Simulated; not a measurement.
The numbers below are computed, except where a source is named.
Problem. The mean radii <r> (bohr) of the occupied orbitals of an atom or ion are listed with their occupations. Level of theory: scalar-relativistic Kohn-Sham, r2SCAN, spin-unpolarised, spherical densities, finite nucleus; meta-GGA in the generalised Kohn-Sham scheme; Fermi nuclear charge, rms radius of each element as measured or else 0.836 A^(1/3) + 0.57 fm (a radial shooting solver on a logarithmic mesh with Libxc functionals).

| orbital | occ. | <r> |
|---|---|---|
| 1s | 2 | 0.01069 |
| 2s | 2 | 0.04482 |
| 2p | 6 | 0.04411 |
| 3s | 2 | 0.1164 |
| 3p | 6 | 0.1246 |
| 3d | 10 | 0.1146 |
| 4s | 2 | 0.2488 |
| 4p | 6 | 0.2754 |
| 4d | 10 | 0.2845 |
| 4f | 14 | 0.2720 |
| 5s | 2 | 0.4983 |
| 5p | 6 | 0.5705 |
| 5d | 10 | 0.6492 |
| 6s | 2 | 1.053 |
| 6p | 6 | 1.308 |
| 5f | 14 | 0.8254 |
| 6d | 3 | 1.806 |

Name the element and its charge.

Solution. Z = 107, bohrium, charge +4: Bh4+ in [Rn] 5f14 6d3. The 1s radius gives Z: for a bare nucleus <r> = (2 gamma + 1)/(2Z) with gamma = sqrt(1 - (Z/c)^2), 0.01051 bohr for Z = 107, and screening makes it slightly larger (0.01069 here). The occupations add up to 103, and the charge is Z minus that.

Time and hardware: the calculation behind this took 0.16 s (wall time) on one thread (processor not recorded).
